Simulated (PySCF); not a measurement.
C6H13S (charge -1).
Bonds: C1–C2, C2–C3, C2–C4, C4–C5, C4–C6, C4–S7. Hydrogens: H8, H9, H10 on C1; H11 on C2; H12, H13, H14 on C3; H15, H16, H17 on C5; H18, H19, H20 on C6.

The geometry is computed with GFN2-xTB (gas phase).

Problem. What internal coordinates does the optimisation give?

Solution. 
```tsv
bond	length (Å)
C1–C2, C2–C3	1.529
C2–C4	1.548
C4–C5, C4–C6	1.531
C4–S7	1.826
C1–H8 and 5 like bonds	1.090
C2–H11	1.098
C5–H15 and 5 like bonds	1.091
```

Bonds in one row agree within 0.01 Å and their mean is given. A selection of angles:
```tsv
angle	degrees
C2–C1–H8	108.0
C2–C1–H9	110.9
H8–C1–H9	109.2
H9–C1–H10	108.4
C1–C2–C3	109.6
C1–C2–C4	111.4
C1–C2–H11	107.2
C3–C2–C4	114.8
C4–C2–H11	105.4
C2–C3–H12	109.7
C2–C4–C5	112.6
C2–C4–C6	110.2
C2–C4–S7	108.3
C5–C4–C6	108.7
C5–C4–S7	108.8
C6–C4–S7	108.0
C4–C5–H15	112.2
C4–C5–H16	110.5
H15–C5–H16	109.2
H15–C5–H17	108.4
```

Dihedral angles: C1–C2–C4–C5 -61° (synclinal). The mirror-image conformer, all signs reversed, is as good.

The 5 C–C bonds span 1.527 Å (C1–C2, drawn single) to 1.548 Å (C2–C4, drawn single), a spread of 0.021 Å. Of the pairs four or more bonds apart, S7···H8 is among the closest relative to their van der Waals radii: 2.52 Å, 84 % of the sum of Bondi's values.

Point group: C1 (no symmetry element, even within 0.4 Å). Stationary, but not proved a minimum.

Cost: the PBE0/pcSseg-1 NMR shielding run behind this (20 atoms in its input) took 41 s of wall time on one thread of Arm Neoverse V1, with a peak memory of 0.86 GiB. The host was shared, so the time is rough.
